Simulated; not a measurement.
The same hydrolysis along the group F, Cl, Br.

Isolated molecules relaxed with PBE0-D4/def2-TZVP; ΔE leaves out vibrations. CCSD(T)/CBS adds triple-zeta CCSD(T) − MP2 to the extrapolated MP2 energy (def2 sets, frozen cores). This one scheme is used for every species. DFT in def2-TZVPP. For Br outer-core shells are correlated without core-valence functions, which leaves a few kJ/mol of doubt a bond. Scalar relativity is left out up to krypton. One conformer a species, not always the lowest.

| reaction | CCSD(T)/CBS(def2) (kcal/mol) |
| --- | --- |
| `N=C(F)C=O` + H₂O → `N=C(O)F` + `C=O` | 3.1 |
| `N=C(Cl)C=O` + H₂O → `N=C(O)Cl` + `C=O` | 6.2 |
| `N=C(Br)C=O` + H₂O → `N=C(O)Br` + `C=O` | ? |

(1) Fill in the missing values. (Estimate.)

Largest T1 diagnostic: 0.015, for `C=O`.

## Answers

(1) The calculation gave: `N=C(Br)C=O` + H₂O → `N=C(O)Br` + `C=O`: +12.9 kcal/mol.

Wall times of runs on species here: PBE0-D4/def2-TZVP vibrational analysis (8 runs), 0.8 s to 1.8 min each. They ran on 2 to 4 threads of Arm Neoverse V1 or Arm Neoverse V2 (where recorded). Some shared hosts; development build.
